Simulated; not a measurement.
C₂H₇FSi₂ (`FC1[SiH2]C[SiH2]1`), relaxed with RKS PBE-D4/def2-SVP from a rough embedded geometry. The force threshold is 0.03 eV/Å; the program also tests the step.

Charge 0, multiplicity 1.

Start:

```xyz
12

F     0.205   -0.130   -2.461
C     0.123    0.507   -1.237
Si    1.259   -0.261    0.091
C    -0.100   -0.024    1.329
Si   -1.302   -0.097   -0.090
H     0.194    1.596   -1.281
H     1.518   -1.763   -0.142
H     2.494    0.448    0.316
H    -0.197   -0.709    2.084
H    -0.034    1.047    1.782
H    -1.729   -1.471   -0.363
H    -2.431    0.856   -0.028
```

```json
{"step": "1", "energy (eV)": "-20636.7968", "largest force (eV/Å)": "2.993", "largest move (Å)": "0.000"}
{"step": "2", "energy (eV)": "-20637.2088", "largest force (eV/Å)": "1.156", "largest move (Å)": "0.114"}
{"step": "3", "energy (eV)": "-20637.2545", "largest force (eV/Å)": "0.149", "largest move (Å)": "0.047"}
{"step": "4", "energy (eV)": "-20637.2584", "largest force (eV/Å)": "0.113", "largest move (Å)": "0.022"}
{"step": "5", "energy (eV)": "-20637.2591", "largest force (eV/Å)": "0.238", "largest move (Å)": "0.052"}
{"step": "6", "energy (eV)": "-20637.2621", "largest force (eV/Å)": "0.030", "largest move (Å)": "0.019"}
{"step": "7", "energy (eV)": "-20637.2623", "largest force (eV/Å)": "0.013", "largest move (Å)": "0.008"}
```

End:

```xyz
12

F     0.180   -0.055   -2.579
C     0.123    0.413   -1.277
Si    1.314   -0.263    0.091
C    -0.096    0.010    1.359
Si   -1.338   -0.054   -0.098
H     0.212    1.530   -1.280
H     1.585   -1.727   -0.118
H     2.614    0.465    0.321
H    -0.213   -0.745    2.159
H    -0.050    1.016    1.825
H    -1.801   -1.460   -0.360
H    -2.529    0.869   -0.046
```

It took 5.5 s on 4 threads of an Intel Xeon 6975P-C on a shared host, with 0.17 GiB of host memory at the peak.
